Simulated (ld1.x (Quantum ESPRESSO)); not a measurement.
LDA (PZ) RRKJ dataset for nickel (Ni), scalar-relativistic all-electron reference.

nickel, norm-conserving RRKJ (Kleinman–Bylander form), made with ld1.x (Quantum ESPRESSO) 7.5 (LDA (PZ), scalar-relativistic). Core [Ne] 3s2, reference 3p6 3d8 4s2 4p0. Waves: 4s (bound): rc 1.55 bohr; 3d (bound): rc 1.10 bohr; 3p (bound): rc 1.30 bohr. Local part: the p channel. Core correction: Bessel-smoothed model core inside 0.95 bohr. rho0 = 0.01.

All-electron outer shells of the reference configuration (LDA (PZ), scalar-relativistic, ld1.x):

| shell | level (eV) | outermost node (bohr) | outermost maximum (bohr) |
| --- | --- | --- | --- |
| 2p | -844.17 | – | 0.16 |
| 3s | -110.50 | 0.30 | 0.64 |
| 3p | -71.26 | 0.27 | 0.65 |
| 3d | -9.14 | – | 0.63 |
| 4s | -5.87 | 0.92 | 2.21 |
| 4p | -1.34 | 1.00 | 3.14 |

(1) Is a potential produced?

## Answers

(1) No. ld1.x (Quantum ESPRESSO) 7.5 stopped with "compute_chi: n is too large": the Bessel-function wave could not be built (negative determinant in compute_phi), and the routine for χ then failed on it.

The run behind this lasted 0.62 s of wall time on one thread (processor not recorded).
